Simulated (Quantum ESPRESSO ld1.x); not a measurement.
Input file for ld1.x (Quantum ESPRESSO 7.5):

```
 &input
    zed=101.0,
    iswitch=1,
    rel=2,
    dft='RXC-VWN',
    config='[Ar] 3d10 4s2 4p4',
    rel_dist='energy',
    lsmall=.true.,
    prefix='ld1',
    max_out_wfc=37,
    file_charge='ld1.rho',
 /
```

Standard output:

```
     Program LD1 v.7.5 starts

     --------------------------- All-electron run ----------------------------

     dirac relativistic calculation

     atomic number is101.00
     dft =RXC-VWN   lsd =0 sic =0 latt =0  beta=0.20 tr2=1.0E-14
     Exchange-correlation= RXC-VWN
                           (   3   2   0   0   0   0   0)
     mesh =2153 r(mesh) =  99.57185 a.u. xmin = -8.00 dx = 0.00800
     1 Ry =  13.60569312 eV, c = 137.03599908

     n l j   nl                  e(Ry)          e(Ha)          e(eV)
     Spin orbit split results
     1 0 0.5 1S 1( 2.00)    -10975.9258     -5487.9629   -149335.0782
     2 0 0.5 2S 1( 2.00)     -2381.0827     -1190.5413    -32396.2801
     2 1 0.5 2P 1( 2.00)     -2312.7962     -1156.3981    -31467.1953
     2 1 1.5 2P 1( 4.00)     -1865.9728      -932.9864    -25387.8528
     3 0 0.5 3S 1( 2.00)      -837.3173      -418.6586    -11392.2817
     3 1 0.5 3P 1( 2.00)      -807.8440      -403.9220    -10991.2771
     3 1 1.5 3P 1( 4.00)      -698.1207      -349.0603     -9498.4158
     3 2 1.5 3D 1( 4.00)      -655.9673      -327.9837     -8924.8899
     3 2 2.5 3D 1( 6.00)      -634.5814      -317.2907     -8633.9192
     4 0 0.5 4S 1( 2.00)      -407.5687      -203.7844     -5545.2552
     4 1 0.5 4P 1( 2.00)      -394.4762      -197.2381     -5367.1227
     4 1 1.5 4P 1( 2.00)      -356.1037      -178.0519     -4845.0383
     Averaged results
     1 0     1S 1( 2.00)    -10975.9258     -5487.9629   -149335.0782
     2 0     2S 1( 2.00)     -2381.0827     -1190.5413    -32396.2801
     2 1     2P 1( 6.00)     -2014.9139     -1007.4570    -27414.3003
     3 0     3S 1( 2.00)      -837.3173      -418.6586    -11392.2817
     3 1     3P 1( 6.00)      -734.6951      -367.3476     -9996.0363
     3 2     3D 1(10.00)      -643.1357      -321.5679     -8750.3075
     4 0     4S 1( 2.00)      -407.5687      -203.7844     -5545.2552
     4 1     4P 1( 4.00)      -368.8946      -184.4473     -5019.0664

     final scf error:  9.9E-15 reached in  23 iterations

     Etot =  -63510.152270 Ry,  -31755.076135 Ha, -864099.641974 eV

     Ekin =   84825.776267 Ry,   42412.888133 Ha, 1154113.480802 eV
     Encl = -157761.930015 Ry,  -78880.965008 Ha,-2146460.406277 eV
     Eh   =    9993.995880 Ry,    4996.997940 Ha,  135975.241010 eV
     Exc  =    -567.994400 Ry,    -283.997200 Ha,   -7727.957508 eV

     normalization and overlap integrals

     s(1S/1S) =  1.000000  <r> =   0.0118  <r2> =    0.0002  r(max) =   0.0068
     s(1S/2S) = -0.000000
     s(1S/3S) = -0.000000
     s(1S/4S) = -0.000000
     s(2S/2S) =  1.000000  <r> =   0.0487  <r2> =    0.0029  r(max) =   0.0418
     s(2S/3S) = -0.000000
     s(2S/4S) = -0.000000
     s(2P/2P) =  1.000000  <r> =   0.0389  <r2> =    0.0019  r(max) =   0.0299
     s(2P/3P) =  0.000000
     s(2P/4P) =  0.000000
     s(2P/2P) =  1.000000  <r> =   0.0504  <r2> =    0.0031  r(max) =   0.0392
     s(2P/3P) =  0.000000
     s(2P/4P) =  0.000000
     s(3S/3S) =  1.000000  <r> =   0.1258  <r2> =    0.0183  r(max) =   0.1182
     s(3S/4S) =  0.000000
     s(3P/3P) =  1.000000  <r> =   0.1174  <r2> =    0.0162  r(max) =   0.1091
     s(3P/4P) =  0.000000
     s(3P/3P) =  1.000000  <r> =   0.1366  <r2> =    0.0217  r(max) =   0.1281
     s(3P/4P) =  0.000000
     s(3D/3D) =  1.000000  <r> =   0.1167  <r2> =    0.0159  r(max) =   0.0976
     s(3D/3D) =  1.000000  <r> =   0.1222  <r2> =    0.0173  r(max) =   0.1024
     s(4S/4S) =  1.000000  <r> =   0.2504  <r2> =    0.0709  r(max) =   0.2488
     s(4P/4P) =  1.000000  <r> =   0.2449  <r2> =    0.0684  r(max) =   0.2429
     s(4P/4P) =  1.000000  <r> =   0.2722  <r2> =    0.0842  r(max) =   0.2717

     ------------------------ End of All-electron run ------------------------
```

Run on one thread of a shared host, so times are rough (Intel(R) Xeon(R) Processor @ 2.60GHz): 0.7 s of CPU time, 0.73 s wall, 23 iterations on 2153 mesh points.
